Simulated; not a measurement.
The numbers below are computed, except where a source is named.
Species: Tc V. Configuration: [Kr] 4d3. Code: a radial shooting solver on a logarithmic mesh with Libxc functionals. Model: Dirac Kohn-Sham, LDA (Slater exchange, Perdew-Wang correlation), spin-unpolarised, spherical densities, finite nucleus; open shells are shared between the two j in proportion to 2j + 1; Fermi nuclear charge, rms radius 4.4112 fm.

Unscreened Slater integrals over Kohn-Sham orbitals (eV). Large and small components are both included.

\begin{tabular}{lr}
integral & value \\ \hline
F0(4d5/2,4d5/2) & 16.997 \\
F2(4d5/2,4d5/2) & 8.6620 \\
F4(4d5/2,4d5/2) & 5.7188 \\
F0(4d5/2,4d3/2) & 17.058 \\
F2(4d5/2,4d3/2) & 8.6907 \\
G2(4d5/2,4d3/2) & 8.6874 \\
G4(4d5/2,4d3/2) & 5.7354 \\
F0(4d5/2,4p3/2) & 18.768 \\
F2(4d5/2,4p3/2) & 9.3918 \\
G1(4d5/2,4p3/2) & 11.808 \\
G3(4d5/2,4p3/2) & 7.2547 \\
F0(4d5/2,4p1/2) & 18.931 \\
G3(4d5/2,4p1/2) & 7.1898 \\
F0(4d3/2,4d3/2) & 17.120 \\
F2(4d3/2,4d3/2) & 8.7207 \\
F0(4d3/2,4p3/2) & 18.853 \\
F2(4d3/2,4p3/2) & 9.4550 \\
G1(4d3/2,4p3/2) & 11.911 \\
G3(4d3/2,4p3/2) & 7.3191 \\
F0(4d3/2,4p1/2) & 19.019 \\
G1(4d3/2,4p1/2) & 11.832 \\
F0(4p3/2,4p3/2) & 21.283 \\
F2(4p3/2,4p3/2) & 11.207 \\
F0(4p3/2,4p1/2) & 21.533 \\
G2(4p3/2,4p1/2) & 11.313 \\
F0(4p1/2,4p1/2) & 21.796 \\
\end{tabular}

Timing: the calculation behind this took 0.1 s of wall time on one thread (processor not recorded).
